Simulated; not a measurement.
`FC1([SeH])C=N1` + `[NH2][Zr]([OH])([F])[F]` → `[OH][Zr]([F])([F])[SeH]` + `NC1(F)C=N1`  (formal exchange of groups at the Se–C bond)

Calculated with an electronic-structure code (gas phase, PBE0-D4/def2-TZVP geometries, no zero-point term in ΔE). CBS: MP2 limit from def2 TZ/QZ plus the TZ coupled-cluster correction, frozen cores. DFT in def2-TZVPP. B3LYP here is the variant with VWN-RPA as its local correlation; programs differ in this. Elements past krypton have def2 core potentials. For Se, Zr outer-core shells are correlated without core-valence functions, which leaves a few kJ/mol of doubt a bond. Scalar relativity is left out up to krypton. One conformer a species, not always the lowest.

`FC1([SeH])C=N1`:

Z-matrix (Å, degrees):
```
C
Se 1 1.927
C 1 1.417 2 126.3
F 1 1.360 2 112.1 3 -159.6
N 1 1.466 2 118.4 3 61.7
H 2 1.469 1 93.5 3 104.6
H 3 1.082 1 154.4 2 -82.9
```

`[NH2][Zr]([OH])([F])[F]`:

Z-matrix (Å, degrees):
```
Zr
O 1 1.912
F 1 1.916 2 112.8
N 1 2.025 2 106.4 3 119.9
F 1 1.916 2 112.9 3 -120.1
H 2 0.953 1 164.3 3 60.0
H 4 1.011 1 125.5 2 -0.2
H 4 1.011 1 125.7 2 179.8
```

`[OH][Zr]([F])([F])[SeH]`:

Cartesian coordinates in Å:
```
O -0.058 -1.364 1.258
Zr 0.249 0.196 0.232
F -0.278 1.769 1.159
F 2.083 0.396 -0.224
Se -1.177 -0.103 -1.908
H -0.129 -2.100 1.860
H -0.690 1.206 -2.377
```

`NC1(F)C=N1`:

Cartesian coordinates in Å:
```
N -0.205 -0.389 1.183
C -0.314 0.197 -0.090
F -1.491 0.872 -0.167
C 0.750 0.554 -0.951
N 0.096 -0.459 -1.342
H 0.600 -0.998 1.238
H -1.041 -0.915 1.407
H 1.604 1.137 -1.279
```

```json
{"level": "PBE-D4", "ΔE (kcal/mol)": "-11.9", "difference from CCSD(T)/CBS": "0.2"}
{"level": "r2SCAN-D4", "ΔE (kcal/mol)": "-13.2", "difference from CCSD(T)/CBS": "-1.1"}
{"level": "PBE0-D4", "ΔE (kcal/mol)": "-13.8", "difference from CCSD(T)/CBS": "-1.7"}
{"level": "B3LYP-D4", "ΔE (kcal/mol)": "-11.4", "difference from CCSD(T)/CBS": "0.7"}
{"level": "ωB97X-V", "ΔE (kcal/mol)": "-12.1", "difference from CCSD(T)/CBS": "0.0"}
{"level": "B2PLYP", "ΔE (kcal/mol)": "-12.1", "difference from CCSD(T)/CBS": "0.0"}
{"level": "PBE", "ΔE (kcal/mol)": "-12.2", "difference from CCSD(T)/CBS": "-0.1"}
{"level": "r2SCAN", "ΔE (kcal/mol)": "-13.3", "difference from CCSD(T)/CBS": "-1.2"}
{"level": "MP2/def2-TZVPP", "ΔE (kcal/mol)": "-11.9", "difference from CCSD(T)/CBS": "0.2"}
{"level": "SCS-MP2/def2-TZVPP", "ΔE (kcal/mol)": "-11.3", "difference from CCSD(T)/CBS": "0.8"}
{"level": "CCSD/def2-TZVPP", "ΔE (kcal/mol)": "-12.5", "difference from CCSD(T)/CBS": "-0.4"}
{"level": "CCSD(T)/def2-TZVPP", "ΔE (kcal/mol)": "-12.5", "difference from CCSD(T)/CBS": "-0.4"}
{"level": "HF/def2-QZVPP", "ΔE (kcal/mol)": "-16.0", "difference from CCSD(T)/CBS": "-3.9"}
{"level": "SCS-MP2/def2-QZVPP", "ΔE (kcal/mol)": "-11.1", "difference from CCSD(T)/CBS": "1.0"}
{"level": "MP2/CBS(def2)", "ΔE (kcal/mol)": "-11.6", "difference from CCSD(T)/CBS": "0.5"}
{"level": "CCSD/CBS(def2)", "ΔE (kcal/mol)": "-12.2", "difference from CCSD(T)/CBS": "-0.1"}
{"level": "CCSD(T)/CBS", "ΔE (kcal/mol)": "-12.1", "difference from CCSD(T)/CBS": "0"}
```

Largest T1 diagnostic among the species: 0.017.

From PBE to PBE0 (25 % exact exchange), in def2-TZVPP and without D4, ΔE moves by −1.8 kcal/mol. In def2-TZVPP, CCSD(T) changes the Hartree–Fock value by +3.5 kcal/mol (the triples alone add +0.1 kcal/mol) and MP2 changes it by +4.0 kcal/mol.

CCSD(T)/CBS has its own doubt, a few kJ/mol and more with outer-core shells, so smaller differences from it don't rank the levels.

Wall-clock times of runs on species here (7 to 8 atoms): PBE-D4/def2-TZVPP single point (4 runs), 0.95 to 5.5 s each on 2 to 4 threads; B3LYP-D4/def2-TZVPP single point (4 runs), 1.4 to 9.5 s each on 2 to 4 threads; r2SCAN-D4/def2-TZVPP single point (4 runs), 1.6 to 9.5 s each on 2 to 4 threads; MP2/def2-QZVPP single point (4 runs), 7 to 16 s each on 2 to 4 threads, plus one NVIDIA H100 GPU for one of the runs; PBE0-D4/def2-TZVP relaxation (4 runs), 13 to 29 s each on 2 to 4 threads, plus one NVIDIA H100 GPU for one of the runs; PBE0-D4/def2-TZVP vibrational analysis (3 runs), 39 to 86 s each on 2 to 4 threads. They ran on various AMD EPYC and Arm Neoverse processors (where recorded). Some hosts and some GPUs were shared, and the program was a development build.
